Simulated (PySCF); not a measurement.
Numbering as in the mapped SMILES `[CH2:1]=[CH:2][c:3]1[cH:4][cH:5][cH:6][cH:7][n:8]1`; H(Xn) means a hydrogen on atom n. Ha(C1) is cis to C3; Hb(C1) is trans to C3.

GIAO shifts from PySCF 2.14 on PBE0-D3(BJ)/def2-TZVP geometries (one conformer, non-relativistic, equivalent nuclei averaged), against TMS at the same level and in the same medium; PCM means IEF-PCM chloroform.

Measured (solution, not stated per compound (mostly CDCl3 or CCl4); Pretsch, Buehlmann, Badertscher, Structure Determination of Organic Compounds, 4th ed. (2009)): H(C2) 6.84, Hb(C1) 5.45, Ha(C1) 6.22 ppm.

Q: Which unscaled values do B97-2/pcSseg-2, gas; WP04/pcSseg-2, PCM; wB97X-D/pcSseg-2, PCM give, and how close are they?

A: 
```tsv
atoms	measured	B97-2/pcSseg-2, gas	WP04/pcSseg-2, PCM	wB97X-D/pcSseg-2, PCM
H(C2)	6.84	7.01	6.88	7.28
Hb(C1)	5.45	5.72	5.60	5.96
Ha(C1)	6.22	7.28	6.88	7.33
```

Mean absolute error for $^{1}$H: B97-2/pcSseg-2, gas 0.50, WP04/pcSseg-2, PCM 0.28, wB97X-D/pcSseg-2, PCM 0.69 ppm.

Wall time of the runs with 15 atoms in the input: B97-2/pcSseg-2 NMR shielding, 24 s; WP04/pcSseg-2 NMR shielding, 26 s; wB97X-D/pcSseg-2 NMR shielding, 36 s. They ran on 2 threads of AMD EPYC 9B45. Each time covers all that its run computed. The hosts were shared, so the times are rough.
